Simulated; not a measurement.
`[CH3][GaH][CH3]` + `[SiH3]B1NC1[SeH]` → `[CH3][Ga]([CH3])[SeH]` + `[SiH3]B1CN1`  (redistribution)

Gas-phase electronic energies from the program, PBE0-D4/def2-TZVP geometries. CCSD(T)/CBS adds triple-zeta CCSD(T) − MP2 to the extrapolated MP2 energy (def2 sets, frozen cores). DFT in def2-TZVPP. For Ga, Se outer-core shells are correlated without core-valence functions, which leaves a few kJ/mol of doubt a bond. Scalar relativity is left out up to krypton. One conformer a species, not always the lowest.

```json
{"species": "`[CH3][GaH][CH3]`", "LC-ωPBE energy (Eh)": "-2005.00892"}
{"species": "`[SiH3]B1NC1[SeH]`", "LC-ωPBE energy (Eh)": "-2811.87879"}
{"species": "`[CH3][Ga]([CH3])[SeH]`", "LC-ωPBE energy (Eh)": "-4406.29064"}
{"species": "`[SiH3]B1CN1`", "LC-ωPBE energy (Eh)": "-410.65640"}
```

(1) Work out ΔE.

Largest T1 diagnostic among the species: 0.014.

Answers

(1) ΔE = (-4406.29064) + (-410.65640) − (-2005.00892) − (-2811.87879) = -0.05933 Eh = -155.8 kJ/mol. CCSD(T)/CBS gives -158.5 kJ/mol.

From BLYP to BHLYP (50 % exact exchange), in def2-TZVPP and without D4, ΔE moves by −9.6 kJ/mol. In def2-TZVPP, CCSD(T) changes the Hartree–Fock value by +11.3 kJ/mol (the triples alone add +2.0 kJ/mol) and MP2 changes it by +10.0 kJ/mol.

Wall-clock times of runs on species here (10 to 11 atoms): LC-wPBE/def2-TZVPP single point (2 runs), 2.1 to 3.3 s each; PBE0-D4/def2-TZVP vibrational analysis (4 runs), 84 s to 3.7 min each. They ran on 2 to 4 threads of Arm Neoverse V1 or Arm Neoverse V2 (where recorded). Some hosts were shared with other jobs. The program was a development build.
